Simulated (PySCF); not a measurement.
PySCF input (M06-2X/def2-TZVPD):

```python
from pyscf import gto, scf, dft

mol = gto.M(
    atom='''
    Al   -0.00000000   -0.00000000   -1.22411171
    Cl    0.00000000    0.00000000    0.93608542
    ''',
    basis='def2-tzvpd',
    charge=0,
    spin=2,
    symmetry='C2v',
    verbose=4,
)

mf = dft.UKS(mol, xc='m062x').density_fit(auxbasis='def2-universal-jkfit')
mf.grids.level = 4
mf.conv_tol = 1e-9
mf.max_cycle = 100
mf.max_memory = 1500
mf.kernel()
if not mf.converged:
    mf = mf.newton()
    mf.kernel(mf.make_rdm1())
mf.analyze()
```

Output:

```
PySCF version 2.14.0

[INPUT] verbose = 4
[INPUT] num. atoms = 2
[INPUT] num. electrons = 30
[INPUT] charge = 0
[INPUT] spin (= nelec alpha-beta = 2S) = 2
[INPUT] symmetry C2v subgroup None
[INPUT] Mole.unit = angstrom
[INPUT] Symbol           X                Y                Z      unit          X                Y                Z       unit  Magmom
[INPUT]  1 Al     0.000000000000   0.000000000000  -1.224111710000 AA    0.000000000000   0.000000000000  -2.313235877773 Bohr   0.0
[INPUT]  2 Cl     0.000000000000   0.000000000000   0.936085420000 AA    0.000000000000   0.000000000000   1.768945072998 Bohr   0.0

nuclear repulsion = 54.1377275199509
point group symmetry = Coov, use subgroup C2v
symmetry origin: [ 0.00000000e+00  0.00000000e+00 -5.66917843e-09]
symmetry axis x: [1. 0. 0.]
symmetry axis y: [0. 1. 0.]
symmetry axis z: [0. 0. 1.]
num. orbitals of irrep A1 = 39
num. orbitals of irrep A2 = 8
num. orbitals of irrep B1 = 21
num. orbitals of irrep B2 = 21
number of shells = 31
number of NR pGTOs = 141
number of NR cGTOs = 89
basis = def2-tzvpd
ecp = {}

******** <class 'pyscf.df.df_jk.DFSymAdaptedUKS'> ********
method = DFSymAdaptedUKS
initial guess = minao
damping factor = 0
level_shift factor = 0
DIIS = <class 'pyscf.scf.diis.CDIIS'>
diis_start_cycle = 1
diis_space = 8
diis_damp = 0
SCF conv_tol = 1e-09
SCF conv_tol_grad = None
SCF max_cycles = 100
direct_scf = False
number electrons alpha = 16  beta = 14
XC library pyscf.dft.libxc version 7.1.2
    S. Lehtola, C. Steigemann, M. J. T. Oliveira, and M. A. L. Marques,  SoftwareX 7, 1–5 (2018)
XC functionals = m062x
    Y. Zhao and D. G. Truhlar,  Theor. Chem. Acc. 120, 215 (2008)
    Y. Zhao and D. G. Truhlar,  Theor. Chem. Acc. 120, 215 (2008)
radial grids:
    Treutler-Ahlrichs [JCP 102, 346 (1995); DOI:10.1063/1.469408] (M4) radial grids

becke partition: Becke, JCP 88, 2547 (1988); DOI:10.1063/1.454033
pruning grids: <function nwchem_prune>
grids dens level: 4
symmetrized grids: C2v
atomic radii adjust function: <function treutler_atomic_radii_adjust>
small_rho_cutoff = 0
Freeze 0 electrons in irreps []
    30 free electrons in irreps A1 A2 B1 B2
Set gradient conv threshold to 3.16228e-05
[...]
WARN: beta-A1 LUMO -0.21892533875732 < system HOMO -0.178309408117416

Extra cycle  E= -702.561359914952  delta_E= -3.47e-11  |g|= 9.53e-06  |ddm|= 2.23e-05
converged SCF energy = -702.561359914952  <S^2> = 2.0019671  2S+1 = 3.0013111
**** SCF Summaries ****
Total Energy =                        -702.561359914952163
Nuclear Repulsion Energy =              54.137727519950928
One-electron Energy =                -1080.245564618483513
Two-electron Energy =                  323.546477183580407
Two-electron Coulomb Energy =          370.418625331350825
DFT Exchange-Correlation Energy =      -46.872148147770403
HOMO-LUMO gap [eV] =                    -1.105215767203964
Wave-function symmetry = B1
alpha occupancy for each irrep:     A1   A2   B1   B2
                                     9    0    4    3
beta  occupancy for each irrep:     A1   A2   B1   B2
                                     8    0    3    3
**** MO energy ****
alpha MO #1 (A1 #1), energy= -102.638274050596 occ= 1
alpha MO #2 (A1 #2), energy= -56.9150323124098 occ= 1
alpha MO #3 (A1 #3), energy= -9.80019148649559 occ= 1
alpha MO #4 (A1 #4), energy= -7.52284503629282 occ= 1
alpha MO #5 (B1 #1), energy= -7.51817146253492 occ= 1
alpha MO #6 (B2 #1), energy= -7.51804946316787 occ= 1
alpha MO #7 (A1 #5), energy= -4.440901316382 occ= 1
alpha MO #8 (B1 #2), energy= -2.94482192523604 occ= 1
alpha MO #9 (B2 #2), energy= -2.94271411223655 occ= 1
alpha MO #10 (A1 #6), energy= -2.94211940514889 occ= 1
alpha MO #11 (A1 #7), energy= -0.91023586130682 occ= 1
alpha MO #12 (A1 #8), energy= -0.490236033610238 occ= 1
alpha MO #13 (B1 #3), energy= -0.402192092057815 occ= 1
alpha MO #14 (B2 #3), energy= -0.399317320753639 occ= 1
alpha MO #15 (A1 #9), energy= -0.345687185997907 occ= 1
alpha MO #16 (B1 #4), energy= -0.178309408117416 occ= 1
alpha MO #17 (B2 #4), energy= -0.0591437073196914 occ= 0
alpha MO #18 (A1 #10), energy= 0.0129662397272521 occ= 0
alpha MO #19 (A1 #11), energy= 0.0288461977388926 occ= 0
alpha MO #20 (A1 #12), energy= 0.0529544368092256 occ= 0
alpha MO #21 (B2 #5), energy= 0.0558243493680077 occ= 0
alpha MO #22 (B1 #5), energy= 0.0609782282891853 occ= 0
alpha MO #23 (A1 #13), energy= 0.0800556047229506 occ= 0
alpha MO #24 (A2 #1), energy= 0.0828454364121279 occ= 0
alpha MO #25 (B2 #6), energy= 0.103900735822394 occ= 0
alpha MO #26 (B1 #6), energy= 0.108056359508637 occ= 0
alpha MO #27 (A1 #14), energy= 0.120549814322771 occ= 0
alpha MO #28 (A1 #15), energy= 0.179998535824371 occ= 0
alpha MO #29 (B2 #7), energy= 0.216778437447442 occ= 0
alpha MO #30 (B1 #7), energy= 0.221868097909741 occ= 0
alpha MO #31 (A1 #16), energy= 0.221940357997236 occ= 0
alpha MO #32 (A2 #2), energy= 0.224085158145317 occ= 0
alpha MO #33 (A1 #17), energy= 0.235288855483415 occ= 0
alpha MO #34 (B1 #8), energy= 0.25979981904498 occ= 0
alpha MO #35 (A1 #18), energy= 0.26082654341301 occ= 0
alpha MO #36 (A2 #3), energy= 0.262011725894692 occ= 0
alpha MO #37 (A1 #19), energy= 0.263256702641658 occ= 0
alpha MO #38 (B2 #8), energy= 0.272092722805077 occ= 0
alpha MO #39 (B2 #9), energy= 0.356020648015207 occ= 0
alpha MO #40 (B1 #9), energy= 0.359204712885271 occ= 0
alpha MO #41 (A1 #20), energy= 0.377106822246262 occ= 0
alpha MO #42 (A1 #21), energy= 0.433053318805104 occ= 0
alpha MO #43 (B2 #10), energy= 0.556120510931795 occ= 0
alpha MO #44 (B1 #10), energy= 0.559407554213617 occ= 0
alpha MO #45 (A1 #22), energy= 0.597140863454577 occ= 0
alpha MO #46 (B2 #11), energy= 0.632218543673064 occ= 0
alpha MO #47 (B1 #11), energy= 0.636370826866457 occ= 0
alpha MO #48 (A1 #23), energy= 0.655196431122718 occ= 0
alpha MO #49 (A2 #4), energy= 0.656024805938286 occ= 0
alpha MO #50 (B1 #12), energy= 0.713250715961955 occ= 0
alpha MO #51 (B2 #12), energy= 0.720623500428204 occ= 0
alpha MO #52 (A1 #24), energy= 0.760713295012625 occ= 0
alpha MO #53 (A2 #5), energy= 0.761534017479938 occ= 0
alpha MO #54 (A1 #25), energy= 0.764821215734587 occ= 0
alpha MO #55 (A1 #26), energy= 0.783304188155617 occ= 0
alpha MO #56 (A2 #6), energy= 0.787169041424285 occ= 0
alpha MO #57 (B1 #13), energy= 0.81543735125522 occ= 0
alpha MO #58 (B2 #13), energy= 0.819333340786493 occ= 0
alpha MO #59 (A1 #27), energy= 0.865353646858647 occ= 0
alpha MO #60 (B2 #14), energy= 0.979661645337158 occ= 0
alpha MO #61 (B1 #14), energy= 0.982494573972538 occ= 0
alpha MO #62 (A1 #28), energy= 1.03982824104782 occ= 0
alpha MO #63 (A1 #29), energy= 1.14703699087846 occ= 0
alpha MO #64 (B1 #15), energy= 1.8372641635177 occ= 0
alpha MO #65 (B2 #15), energy= 1.85263185175681 occ= 0
alpha MO #66 (A1 #30), energy= 1.9690118884923 occ= 0
alpha MO #67 (A2 #7), energy= 1.96917429000932 occ= 0
alpha MO #68 (B2 #16), energy= 2.01230648469883 occ= 0
alpha MO #69 (B1 #16), energy= 2.01495887376157 occ= 0
alpha MO #70 (A1 #31), energy= 2.02895235647393 occ= 0
alpha MO #71 (B2 #17), energy= 2.127445196491 occ= 0
alpha MO #72 (B1 #17), energy= 2.12744600626584 occ= 0
alpha MO #73 (A1 #32), energy= 2.16267116292898 occ= 0
alpha MO #74 (A2 #8), energy= 2.16267170068731 occ= 0
alpha MO #75 (A1 #33), energy= 2.17625497174156 occ= 0
alpha MO #76 (B2 #18), energy= 2.32472914273339 occ= 0
alpha MO #77 (B1 #18), energy= 2.32822956319976 occ= 0
alpha MO #78 (B1 #19), energy= 2.36790146775366 occ= 0
alpha MO #79 (B2 #19), energy= 2.36821990058798 occ= 0
alpha MO #80 (A1 #34), energy= 2.43573893836969 occ= 0
alpha MO #81 (A1 #35), energy= 2.72921968393834 occ= 0
alpha MO #82 (A1 #36), energy= 6.98391168913927 occ= 0
alpha MO #83 (B1 #20), energy= 9.18476067808884 occ= 0
alpha MO #84 (B2 #20), energy= 9.20818044474129 occ= 0
alpha MO #85 (A1 #37), energy= 9.44923959875583 occ= 0
alpha MO #86 (B2 #21), energy= 10.8530457302849 occ= 0
alpha MO #87 (B1 #21), energy= 10.8540439608181 occ= 0
alpha MO #88 (A1 #38), energy= 11.1261907783156 occ= 0
alpha MO #89 (A1 #39), energy= 24.9758809636084 occ= 0
beta  MO #1 (A1 #1), energy= -102.635508145909 occ= 1
beta  MO #2 (A1 #2), energy= -56.9061957884704 occ= 1
beta  MO #3 (A1 #3), energy= -9.7992773314342 occ= 1
beta  MO #4 (B2 #1), energy= -7.51728415395406 occ= 1
beta  MO #5 (A1 #4), energy= -7.51719652376936 occ= 1
beta  MO #6 (B1 #1), energy= -7.51567518876721 occ= 1
beta  MO #7 (A1 #5), energy= -4.43165512411973 occ= 1
beta  MO #8 (B2 #2), energy= -2.93938198942379 occ= 1
beta  MO #9 (A1 #6), energy= -2.93488723699653 occ= 1
beta  MO #10 (B1 #2), energy= -2.92943667484314 occ= 1
beta  MO #11 (A1 #7), energy= -0.896585031021168 occ= 1
beta  MO #12 (A1 #8), energy= -0.450895076623883 occ= 1
beta  MO #13 (B2 #3), energy= -0.395162571398066 occ= 1
[...]
```

This state (charge 0, triplet) is run at the relaxed geometry of the species with charge 0 and multiplicity 1, and is a spin state other than that species' own.
